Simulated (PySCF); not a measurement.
C6H11NO (charge +1 and doublet state).
Geometry (GFN2-xTB, Å), atoms numbered from 1 in this order:
```
atom  x, y, z in Å
C1    -2.0531    1.1997    0.1656
C2    -1.0695    0.1954   -0.2665
C3    -1.4845   -1.2243   -0.2903
C4     0.2370    0.5988   -0.5778
C5     1.2535   -0.2987   -1.2460
N6     2.4062   -0.4076   -0.3561
C7     2.2278    0.1079    0.8365
O8     1.1710    0.6808    1.1062
H9    -2.5089    0.9019    1.1122
H10   -2.8786    1.2415   -0.5510
H11   -1.6230    2.1912    0.2665
H12   -2.5121   -1.3341    0.0426
H13   -0.8429   -1.8268    0.3554
H14   -1.4067   -1.6458   -1.2945
H15    0.3822    1.6613   -0.7434
H16    1.5732    0.1408   -2.1954
H17    0.8530   -1.2988   -1.4342
H18    3.2380   -0.8968   -0.6516
H19    3.0277    0.0227    1.5762
```

The hyperfine couplings belong to this conformer and change with its torsions.

Identity: `C[C+](C)[CH]CNC=O` [radical] (charge +1).

Method: PySCF 2.14.0, UKS B3LYP, pcH-1 on C H N O, non-relativistic, mean-field spin-orbit, GIAO. Geometry: GFN2-xTB, one conformer, isolated ion. A GFN2-xTB geometry isn't a minimum of the functional, and hyperfine couplings can be far from their values at a DFT geometry, by a factor of two or more for some ions and for spin on atoms past the first row. The frame is twisted about the C2–C4 bond at this geometry (dihedral C3–C2–C4–C5 = 14°); couplings at other torsion angles weren't computed. Stability of the SCF solution: not tested.

Task: Break the g tensor into its mass correction, gauge correction and orbital-Zeeman/spin–orbit terms.

Result: 
```json
{"Δg (ppm)": "relativistic mass correction", "1": "-203", "2": "-203", "3": "-203"}
{"Δg (ppm)": "gauge correction", "1": "23", "2": "64", "3": "72"}
{"Δg (ppm)": "orbital Zeeman/spin–orbit", "1": "-84", "2": "249", "3": "1376"}
{"Δg (ppm)": "total", "1": "-264", "2": "111", "3": "1245"}
```

So g = 2.00205, 2.00243, 2.00356 and g_iso = 2.00268; the tensor is rhombic: the two nearest values differ by 25 % of g3 − g1. 

Task: What effective moment and Curie constant follow for a powder?

Result: With the mean of g² = 4.0107 and S(S+1) = 0.75: μ_eff = √(⟨g²⟩S(S+1)) = 1.734 μB and χT = 0.12505·⟨g²⟩·S(S+1) = 0.376 cm³ K/mol (cgs; spin-Hamiltonian part alone).

Task: Average each term over the three axes. Which is largest in size?

Result: The orbital-Zeeman/spin–orbit term 514, the mass correction -203 and the gauge correction 53 ppm, for a total of 364 ppm. The orbital-Zeeman/spin–orbit term is the largest in size. The mass correction is the same along every axis, so the anisotropy comes from the other two: their spans along these axes are 49 (gauge) and 1460 ppm (orbital Zeeman/spin–orbit).

Task: At 9.32 GHz, how far is the centre of the isotropic spectrum from where a free electron (g = 2.002319) resonates?

Result: B = hν/(g μB) with μB/h = 13.99624 MHz/mT gives 332.56 mT for the free electron and 332.50 mT at g_iso, 0.06 mT lower.

Task: In a frozen sample, at which fields do the three g values resonate at 9.5, 34, 94 and 263 GHz (hyperfine left aside), and which band first spreads them over more than twice a line width of 0.5 mT?

Result: 
| band | GHz | B(g3) mT | B(g2) mT | B(g1) mT | spread mT |
| --- | --- | --- | --- | --- | --- |
| X | 9.5 | 338.77 | 338.96 | 339.03 | 0.26 |
| Q | 34.0 | 1212.45 | 1213.14 | 1213.36 | 0.91 |
| W | 94.0 | 3352.07 | 3353.97 | 3354.60 | 2.53 |
| J | 263.0 | 9378.66 | 9383.98 | 9385.73 | 7.07 |

The spread grows in proportion to the frequency. W band is the first where it exceeds 1.0 mT.

The largest Mulliken spin populations are on C2 (+0.56), O8 (+0.21) and C4 (+0.17). Three atoms exceed +0.15. The angles at C2 add up to 359.9°, so it is planar.

The HOMO–LUMO gaps are 5.61 eV among the α and 4.49 eV among the β orbitals.

The SMILES draws the unpaired electron on C4; the largest computed Mulliken spin population is on C2 (0.56 against 0.17).

Run time: the PySCF run behind this (19 atoms in its input) took 1.8 min (wall time) on one thread of Intel Xeon Platinum 8259CL, with a peak memory of 0.97 GiB. The host was shared, so the time is rough.
